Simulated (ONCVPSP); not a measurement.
# Scattering properties, ONCV potential for Al

```json
{
 "Element": "Al (Z = 13)",
 "Generator": "ONCVPSP 4.0.1",
 "Type": "optimised norm-conserving Vanderbilt (ONCV)",
 "Functional": "PW91",
 "Relativity": "scalar-relativistic",
 "Frozen core": "[Ne]",
 "Valence charge": "3",
 "Reference configuration": "3s2 3p1",
 "Partial waves": "3s: rc 1.80 bohr, ncon 3, nbas 6, qcut 3.2 1/bohr, 1 projector; 3p: rc 2.55 bohr, ncon 4, nbas 9, qcut 3.7 1/bohr, 2 projectors, debl 1.1 Ha",
 "Local potential": "polynomial inside 1.20 bohr (lpopt 1, dvloc0 2 Ha)",
 "Core correction": "none"
}
```

The phase is arctan(r·R′/R) of the radial function R(r), unwrapped; energies in Ha, scanned from -2 to 5 Ha. A pole is an energy at which the radial function vanishes at the test radius. The pseudo phase is shifted by a multiple of π to meet the all-electron one at the reference energy, and phase errors are pseudo minus all-electron; the curves can meet again beyond the range given. Levels narrower than the energy grid can be missing from the lists of poles.

For each channel, where are the poles, and over which energies does the pseudopotential scatter like the atom?

| channel | radius (bohr) | reference energy (Ha) | poles, all-electron | poles, pseudo | unbroken range about the reference energy with phases within 0.05 rad | phase error 1 Ha above the reference energy (rad) |
| --- | --- | --- | --- | --- | --- | --- |
| s | 1.83 | -0.29 | 2.17 | 1.22, 3.66 | below 0.7 | -0.048 |
| p | 2.58 | -0.10 | 0.78, 4.20 | 0.78, 3.78 | below 1.9 | -0.000 |

Phases in the s channel:

```json
{"E (Ha)": "-1.98", "all-electron": "1.094", "pseudo": "1.073"}
{"E (Ha)": "-1.62", "all-electron": "0.988", "pseudo": "0.966"}
{"E (Ha)": "-1.26", "all-electron": "0.813", "pseudo": "0.789"}
{"E (Ha)": "-0.90", "all-electron": "0.491", "pseudo": "0.471"}
{"E (Ha)": "-0.54", "all-electron": "-0.069", "pseudo": "-0.075"}
{"E (Ha)": "-0.18", "all-electron": "-0.670", "pseudo": "-0.671"}
{"E (Ha)": "0.18", "all-electron": "-1.039", "pseudo": "-1.053"}
{"E (Ha)": "0.54", "all-electron": "-1.239", "pseudo": "-1.274"}
{"E (Ha)": "0.90", "all-electron": "-1.359", "pseudo": "-1.428"}
{"E (Ha)": "1.26", "all-electron": "-1.440", "pseudo": "-1.592"}
{"E (Ha)": "1.62", "all-electron": "-1.499", "pseudo": "-2.156"}
{"E (Ha)": "1.98", "all-electron": "-1.548", "pseudo": "-4.264"}
{"E (Ha)": "2.34", "all-electron": "-1.590", "pseudo": "-4.510"}
{"E (Ha)": "2.70", "all-electron": "-1.630", "pseudo": "-4.597"}
{"E (Ha)": "3.06", "all-electron": "-1.671", "pseudo": "-4.649"}
{"E (Ha)": "3.42", "all-electron": "-1.718", "pseudo": "-4.689"}
{"E (Ha)": "3.78", "all-electron": "-1.775", "pseudo": "-4.724"}
{"E (Ha)": "4.14", "all-electron": "-1.856", "pseudo": "-4.756"}
{"E (Ha)": "4.50", "all-electron": "-1.986", "pseudo": "-4.790"}
{"E (Ha)": "4.86", "all-electron": "-2.239", "pseudo": "-4.828"}
```

Time and hardware: the ONCVPSP run behind this took 3.5 s (wall time) on one thread (processor not recorded).
